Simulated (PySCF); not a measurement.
Predicted microwave data (wB97X-D/def2-SVPD in PySCF (dipole) on a GFN2-xTB geometry, gas phase) for one isomer of C4H9ClOSi2:

```
Rotational constants : A = 1553, B = 919.7, C = 833.0 MHz
Dipole components    : |μa| = 0.43 D, |μb| = 2.35 D, |μc| = 0.59 D
Inertial defect      : -268.27 u·Å²
κ                    : -0.76
```

Question: Which structure is it? (One computed conformer of each.)
A. `C/C=C1\[SiH2]O[Si@@]1(C)Cl`
B. `[CH2:1]=[C:2]1[SiH2:3][O:4][CH2:5][Si@:6]1([CH3:7])[Cl:8]` with C1–C2–Si3–O4 175°, C2–Si3–O4–C5 12°, Si3–O4–C5–Si6 -14°, O4–C5–Si6–C7 -113°
C. `C=C1C[Si@@](C)(O[SiH2]1)Cl`
D. `[CH2:1]=[C:2]1[SiH2:3][O:4][Si@@:5]1([Cl:6])[CH2:7][CH3:8]` with O4–Si5–C7–C8 -177°
E. `[CH2:1]=[C:2]1[CH2:3][SiH2:4][O:5][Si@:6]1([CH3:7])[Cl:8]` with C1–C2–C3–Si4 158°, C2–C3–Si4–O5 15°, C3–Si4–O5–Si6 -5°, Si4–O5–Si6–C7 -126°

Answer: D. It is C=C1[SiH2]O[Si@@]1(Cl)CC, an asymmetric top, point group C1. The candidates at the same level (rigid rotor, commonest isotopes):

```csv
SMILES,A (MHz),B (MHz),C (MHz),μa (D),μb (D),μc (D),Δ (u·Å²),point group,rotor
C=C1C[SiH2]O[Si@]1(C)Cl,1522,1016,872.3,1.43,1.63,0.70,-250.10,C1,asymmetric top
C=C1C[Si@](C)(Cl)O[SiH2]1,1871,831.4,800.1,1.32,0.51,1.82,-246.41,C1,near-prolate asymmetric top
C=C1[SiH2]O[Si@@]1(Cl)CC,1553,919.7,833.0,0.43,2.35,0.59,-268.27,C1,asymmetric top
C/C=C1\[SiH2]O[Si@@]1(C)Cl,1621,839.1,748.3,2.37,1.20,1.54,-238.63,C1,asymmetric top
C=C1[SiH2]OC[Si@]1(C)Cl,1652,910.7,814.7,0.16,1.04,1.47,-240.62,C1,asymmetric top
```

`C/C=C1\[SiH2]O[Si@@]1(C)Cl` has C 10 % too low; `C=C1[SiH2]OC[Si@]1(C)Cl` has A 6 % too high; `C=C1C[SiH2]O[Si@]1(C)Cl` has B 10 % too high; `C=C1C[Si@](C)(Cl)O[SiH2]1` has A 20 % too high. No structure here is proved a minimum.

Cost: 5 timed runs behind this (TDDFT wB97X-D/def2-SVPD; inputs of 17 atoms) took 73 s to 2.9 min of wall time each (median 85 s), on one thread of various Arm Neoverse and Intel Xeon processors. The hosts were shared with other jobs, which can slow a run.
